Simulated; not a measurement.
Consider the ligand exchange at the Si–C bond: `O=C([SiH3])O[SiH3]` + `OB(O)Cl` → `OB(Cl)O[SiH3]` + `O=CO[SiH3]`.

Program: an electronic-structure code. Geometries: PBE0-D4/def2-TZVP. ΔE: electronic, gas phase. CBS: MP2 limit from def2 TZ/QZ plus the TZ coupled-cluster correction, frozen cores. Functionals use def2-TZVPP. B3LYP here is the variant with VWN-RPA as its local correlation; programs differ in this. One conformer a species, not always the lowest.

| level | ΔE (kcal/mol) | difference from CCSD(T)/CBS |
| --- | --- | --- |
| PBE-D4 | -20.4 | 4.3 |
| PBE0-D4 | -22.6 | 2.1 |
| B3LYP-D4 | -24.4 | 0.3 |
| ωB97X-V | -24.4 | 0.3 |
| B2PLYP | -25.2 | -0.5 |
| PBE | -20.5 | 4.2 |
| PBE0 | -22.7 | 2.0 |
| B3LYP | -24.6 | 0.1 |
| MP2/def2-TZVPP | -25.7 | -1.0 |
| CCSD(T)/def2-TZVPP | -24.8 | -0.1 |
| HF/def2-QZVPP | -30.9 | -6.2 |
| MP2/def2-QZVPP | -25.8 | -1.1 |
| SCS-MP2/def2-QZVPP | -26.5 | -1.8 |
| HF/CBS(def2) | -31.0 | -6.3 |
| MP2/CBS(def2) | -25.6 | -0.9 |
| CCSD/CBS(def2) | -25.7 | -1.0 |
| CCSD(T)/CBS | -24.7 | 0 |

Largest T1 diagnostic among the species: 0.016.

From PBE to PBE0 (25 % exact exchange), in def2-TZVPP and without D4, ΔE moves by −2.2 kcal/mol. In def2-TZVPP, CCSD(T) changes the Hartree–Fock value by +5.8 kcal/mol (the triples alone add +1.0 kcal/mol) and MP2 changes it by +4.9 kcal/mol.

CCSD(T)/CBS has its own doubt, a few kJ/mol and more with outer-core shells, so smaller differences from it don't rank the levels.

Wall-clock times of runs on species here (6 to 11 atoms): PBE-D4/def2-TZVPP single point (4 runs), 1.7 to 8.5 s each; B3LYP-D4/def2-TZVPP single point (4 runs), 2.8 to 11 s each; PBE0-D4/def2-TZVP relaxation (4 runs), 22 to 71 s each; CCSD(T)/def2-TZVPP single point (4 runs), 48 s to 2.7 min each. They ran on 2 to 4 threads of various Arm Neoverse and Intel Xeon processors (where recorded). Some hosts were shared, and the program was a development build.
